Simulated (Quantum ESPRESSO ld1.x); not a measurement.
Pa XLII, configuration [Kr] 4d10 4f4 (the NIST ground configuration). Method: Dirac Kohn-Sham, PW91, spin-unpolarised, spherical densities, point nucleus; open shells are shared between the two j in proportion to 2j + 1; computed with ld1.x of Quantum ESPRESSO 7.5.

Unscreened Slater integrals over Kohn-Sham orbitals (cm^-1). Large and small components are both included.

integral          value
F0(4f7/2,4f7/2)  634410
F2(4f7/2,4f7/2)  339350
F4(4f7/2,4f7/2)  222330
F6(4f7/2,4f7/2)  162960
F0(4f7/2,4f5/2)  638040
F2(4f7/2,4f5/2)  340650
F4(4f7/2,4f5/2)  223030
G2(4f7/2,4f5/2)  337040
G4(4f7/2,4f5/2)  220770
G6(4f7/2,4f5/2)  161800
F0(4f7/2,4d5/2)  603270
F2(4f7/2,4d5/2)  300420
F4(4f7/2,4d5/2)  194980
G1(4f7/2,4d5/2)  305270
G3(4f7/2,4d5/2)  211500
G5(4f7/2,4d5/2)  155660
F0(4f7/2,4d3/2)  611570
F2(4f7/2,4d3/2)  306210
G3(4f7/2,4d3/2)  217780
G5(4f7/2,4d3/2)  159750
F0(4f5/2,4f5/2)  641760
F2(4f5/2,4f5/2)  342080
F4(4f5/2,4f5/2)  223830
F0(4f5/2,4d5/2)  606320
F2(4f5/2,4d5/2)  300260
F4(4f5/2,4d5/2)  194330
G1(4f5/2,4d5/2)  301850
G3(4f5/2,4d5/2)  209210
G5(4f5/2,4d5/2)  153990
F0(4f5/2,4d3/2)  614770
F2(4f5/2,4d3/2)  306230
G1(4f5/2,4d3/2)  316940
G3(4f5/2,4d3/2)  217980
F0(4d5/2,4d5/2)  586470
F2(4d5/2,4d5/2)  298550
F4(4d5/2,4d5/2)  202950
F0(4d5/2,4d3/2)  593710
F2(4d5/2,4d3/2)  301360
G2(4d5/2,4d3/2)  299010
G4(4d5/2,4d3/2)  203350
F0(4d3/2,4d3/2)  601340
F2(4d3/2,4d3/2)  304870

Time and hardware: the run behind this took 1.5 s (wall time) on one thread (processor not recorded).
